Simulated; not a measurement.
Reactions of `S=C[SiH2][SeH]`.

Program: an electronic-structure code. Geometries: PBE0-D4/def2-TZVP. ΔE: electronic, gas phase. CCSD(T)/CBS adds triple-zeta CCSD(T) − MP2 to the extrapolated MP2 energy (def2 sets, frozen cores). This one scheme is used for every species. Functionals use def2-TZVPP. Elements past krypton have def2 core potentials. For In, Se outer-core shells are correlated without core-valence functions, which leaves a few kJ/mol of doubt a bond. Scalar relativity is left out up to krypton. One conformer a species, not always the lowest.

```
                                                                     reaction  CCSD(T)/CBS(def2) (kJ/mol)
                              `S=C[SiH2][SeH]` + H₂S → `S[SiH2][SeH]` + `C=S`                           ?
                      `S=C[SiH2][SeH]` + `CC=N` → `CC(=N)[SeH]` + `[SiH3]C=S`                           ?
                    `S=C[SiH2][SeH]` + `[InH3]` → `[SeH][InH2]` + `[SiH3]C=S`                         -65
                            `S=C[SiH2][SeH]` + `BS` → `SB[SiH2][SeH]` + `C=S`                           9
                              `S=C[SiH2][SeH]` + H₂O → `O[SiH2][SeH]` + `C=S`                         -90
`S=C[SiH2][SeH]` + `[CH3][AlH][SiH3]` → `[CH3][AlH][SiH2][SeH]` + `[SiH3]C=S`                           1
                     `S=C[SiH2][SeH]` + `P[SeH]` → `P[Se][SiH2][SeH]` + `C=S`                         -68
                        `S=C[SiH2][SeH]` + `C#CN` → `NC#C[SeH]` + `[SiH3]C=S`                           ?
                              `S=C[SiH2][SeH]` + PH₃ → `P[SiH2][SeH]` + `C=S`                         -22
             `S=C[SiH2][SeH]` + `[OH][AlH2]` → `[AlH2][O]C=S` + `[SiH3][SeH]`                          29
```

Q: Fill in the missing values. (Best estimate.)

A: The calculation gave: `S=C[SiH2][SeH]` + H₂S → `S[SiH2][SeH]` + `C=S`: -56.9 kJ/mol; `S=C[SiH2][SeH]` + `CC=N` → `CC(=N)[SeH]` + `[SiH3]C=S`: +84.6 kJ/mol; `S=C[SiH2][SeH]` + `C#CN` → `NC#C[SeH]` + `[SiH3]C=S`: +104.2 kJ/mol.

Largest T1 diagnostic: 0.018, for `[AlH2][O]C=S`.

Wall-clock times of runs on species here (3 to 11 atoms): PBE0-D4/def2-TZVPP single point (24 runs), 0.2 to 19 s each; PBE0-D4/def2-TZVP relaxation (24 runs), 0.6 s to 3.4 min each; CCSD(T)/def2-TZVPP single point (24 runs), 0.3 s to 7 min each; PBE0-D4/def2-TZVP vibrational analysis (23 runs), 0.8 s to 7.7 min each. They ran on 2 to 4 threads of various AMD EPYC, Arm Neoverse and Intel Xeon processors (where recorded). Some hosts were shared, so the times are rough. The program was a development build.
